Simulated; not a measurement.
Reactions of `O[SiH2]S[SiH](O)O`.

Gas-phase electronic energies from the program, PBE0-D4/def2-TZVP geometries. CCSD(T)/CBS is the MP2 limit (def2-TZVPP, def2-QZVPP) plus CCSD(T) − MP2 in def2-TZVPP, frozen cores. This one scheme is used for every species. Double bonds are as drawn, so ΔE can hold a change between cis and trans. No spin–orbit coupling; open shells (•) take unrestricted orbitals. For Ge outer-core shells are correlated without core-valence functions, which leaves a few kJ/mol of doubt a bond. Scalar relativity is left out up to krypton. Each species was taken in one conformer, which may not be the lowest.

**Question.** Order these by ΔE at CCSD(T)/CBS, lowest first. (Estimate.)
A. `O[SiH2]S[SiH](O)O` → `[OH]`• + `O[SiH](O)S[SiH2]`•
B. `O[SiH2]S[SiH](O)O` + `[OH][GeH2][OH]` → `[OH][GeH2][O][SiH](O)O` + `O[SiH2]S`
C. `O[SiH2]S[SiH](O)O` → `O[SiH](O)S` + `O[SiH]`
D. `O[SiH2]S[SiH](O)O` + `OCS` → `O[SiH2]OCS` + `O[SiH](O)S`
E. `O[SiH2]S[SiH](O)O` + `[OH][AlH2]` → `O[SiH2][O][AlH2]` + `O[SiH](O)S`
F. `O[SiH2]S[SiH](O)O` + `C[S][GeH3]` → `CS[SiH](O)O` + `O[SiH2][S][GeH3]`
G. `O[SiH2]S[SiH](O)O` + `F[SiH2]/C=C\[SiH2]F` → `O[SiH](O)/C=C\[SiH2]F` + `O[SiH2]S[SiH2]F`

**Answer.** B (-0.71 eV), E (-0.52 eV), D (-0.43 eV), G (-0.02 eV), F (+0.07 eV), C (+2.78 eV), A (+5.72 eV).

Largest T1 diagnostic: 0.016, for `O[SiH]`.

Wall-clock times of runs on species here: PBE0-D4/def2-TZVP vibrational analysis (10 runs), 2.7 s to 2.3 min each. They ran on 2 to 4 threads of various AMD EPYC, Arm Neoverse and Intel Xeon processors (where recorded). Some shared hosts; development build.
